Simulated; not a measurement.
Species: the neptunium ion Np+. Configuration: [Rn] 5f4 7s1.5 7p0.5 (fractional occupations, a model configuration). Calculated with a radial shooting solver on a logarithmic mesh with Libxc functionals: scalar-relativistic Kohn-Sham, LDA (Slater exchange, Perdew-Wang correlation), spin-unpolarised, spherical densities, point nucleus.

Unscreened Slater integrals over Kohn-Sham orbitals (cm^-1).

\begin{tabular}{lr}
integral & value \\ \hline
F0(7p,7p) & 41739 \\
F2(7p,7p) & 23073 \\
F0(7p,7s) & 46614 \\
G1(7p,7s) & 26164 \\
F0(7p,5f) & 53379 \\
F2(7p,5f) & 9994.4 \\
G2(7p,5f) & 2698.7 \\
G4(7p,5f) & 2417.8 \\
F0(7p,6p) & 52297 \\
F2(7p,6p) & 12800 \\
G0(7p,6p) & 2242.3 \\
G2(7p,6p) & 3115.6 \\
F0(7s,7s) & 55153 \\
F0(7s,5f) & 68904 \\
G3(7s,5f) & 5064.8 \\
F0(7s,6p) & 67008 \\
G1(7s,6p) & 7038.2 \\
F0(5f,5f) & 145780 \\
F2(5f,5f) & 71360 \\
F4(5f,5f) & 46130 \\
F6(5f,5f) & 33688 \\
F0(5f,6p) & 122960 \\
F2(5f,6p) & 56462 \\
G2(5f,6p) & 40274 \\
G4(5f,6p) & 29229 \\
F0(6p,6p) & 111840 \\
F2(6p,6p) & 61107 \\
\end{tabular}

Derived for the open shells (J is the average intra-shell exchange parameter used in DFT+U). 5f: F4/F2 = 0.646, F6/F2 = 0.472, J = (286 F2 + 195 F4 + 250 F6)/6435 = 5878 cm^-1. 7p: J = F2/5 = 4615 cm^-1.

The calculation behind this took 0.31 s on one thread (processor not recorded).
